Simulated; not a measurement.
Reaction (cleavage of the Si–Al bond): `C[SiH](C)[AlH][NH2]` + `BO` → `BO[SiH](C)C` + `[NH2][AlH2]`

Program: an electronic-structure code. Geometries: PBE0-D4/def2-TZVP. ΔE: electronic, gas phase. CCSD(T)/CBS is the MP2 limit (def2-TZVPP, def2-QZVPP) plus CCSD(T) − MP2 in def2-TZVPP, frozen cores. This one scheme is used for every species. DFT in def2-TZVPP. B3LYP here is the variant with VWN-RPA as its local correlation; programs differ in this. One conformer a species, not always the lowest.

CCSD(T)/CBS gives -102.6 kJ/mol.

(1) Another level gave -103.5 kJ/mol. Which?
A. HF/def2-TZVPP
B. PBE0-D4/def2-TZVPP
C. B3LYP/def2-TZVPP
D. PBE-D4/def2-TZVPP

Largest T1 diagnostic among the species: 0.014.

Results:

(1) C. B3LYP -103.5, PBE-D4 -77.2, HF/def2-TZVPP -127.8, PBE0-D4 -85.5 kJ/mol.

From PBE to PBE0 (25 % exact exchange), in def2-TZVPP and without D4, ΔE moves by −8.7 kJ/mol. In def2-TZVPP, CCSD(T) changes the Hartree–Fock value by +26.8 kJ/mol (the triples alone add +3.8 kJ/mol) and MP2 changes it by +19.7 kJ/mol.

CCSD(T)/CBS has its own doubt, a few kJ/mol and more with outer-core shells, so smaller differences from it don't rank the levels.

Wall-clock times of runs on species here (5 to 15 atoms): PBE-D4/def2-TZVPP single point (4 runs), 0.75 to 3.8 s each; CCSD(T)/def2-TZVPP single point (4 runs), 2.5 s to 21 min each. They ran on 2 to 4 threads of Arm Neoverse V1 (where recorded). Some hosts were shared, and the program was a development build.
